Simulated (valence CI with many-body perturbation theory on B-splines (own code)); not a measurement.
## At⁸⁰⁺: what the settings do

Computed by configuration interaction combined with many-body perturbation theory (CI+MBPT): three valence electrons over a frozen Dirac-Fock core [He], radial functions for each j: 6 s, 6 p, 5 d, 3 f, 1 g, with the one-electron correlation potential Σ1 (screened to all orders), the two-electron term Σ2, the three-electron term Σ3, Breit, model QED; selected single and double excitations, second order for the rest, scaled by the run's own slope (own B-spline code, finite nucleus).

No measured spectrum was set against this ion. As an estimate, large intervals hold to a few tenths of a per cent, small ones and those within an open d or f shell to about a per cent.

The reference run has the lowest level (2s^2 2p1/2) J=1/2 and an ionisation energy of 26077.4 eV. Its largest variational space holds 3186 state functions.

Levels are named by their leading jj configuration (3d3/2^4 stands for four electrons in 3d with j = 3/2), which in mixed levels can hold well under half, so a name can repeat and another be missing. Letters in brackets count levels of one name in rising energy.

Changed runs:
A. lowest core n in screening and Σ2 1 → 3
B. cutoff of virtual states (hartree) 14450 → 45960; factor on the speed of light 1 → 100; QED terms on → off
C. box radius (bohr) 0.72059 → 1.49; scale of Σ2 1 → 0.8
D. Davidson tolerance 2e-05 → 0.03 (bad on purpose)

Excitation energies of the reference run in × 10³ cm⁻¹, and shifts in cm⁻¹:

| Level | Reference | B | C | D |
| --- | --- | --- | --- | --- |
| (2s 2p1/2^2) J=1/2 | 2815.5 | -1701850 | +350 | 0 |
| (2s^2 2p3/2) J=3/2 | 22494 | -22492167 | +37 | 0 |
| (2s 2p1/2 2p3/2) J=3/2 [a] | 24494 | -23380116 | +142 | 0 |
| (2s 2p1/2 2p3/2) J=5/2 | 24841 |  | +230 | 0 |
| (2s 2p1/2 2p3/2) J=1/2 | 25576 |  | +603 | 0 |
| (2s 2p1/2 2p3/2) J=3/2 [b] | 25584 | -23560227 | +473 | 0 |
| (2p1/2^2 2p3/2) J=3/2 | 28475 |  | +916 | 0 |
| (2s 2p3/2^2) J=5/2 | 47132 |  | +143 | 0 |
| (2s 2p3/2^2) J=1/2 | 48204 |  | +197 | 0 |
| (2s 2p3/2^2) J=3/2 | 48208 | -45494785 | +531 | 0 |
| (2p1/2 2p3/2^2) J=3/2 | 50473 |  | +761 | 0 |
| (2p1/2 2p3/2^2) J=5/2 | 50650 | -46567329 | +685 | 0 |
| Ionisation energy (eV) | 26077.4 | -3252.8 | +0.018 | 0 |

A blank means that the level has no clear partner in that run.

No effect on these energies: D.

Run A: It gave no result: the setting left no core shell for the response of the core. The program said: "need at least one array to concatenate".

Time and hardware: 5 timed runs behind this (1 unconverged or failed) lasted 3.9 to 8.8 s of wall time each (median 4.9 s), on one thread of Arm Neoverse V1. The hosts were shared, so the times are rough.
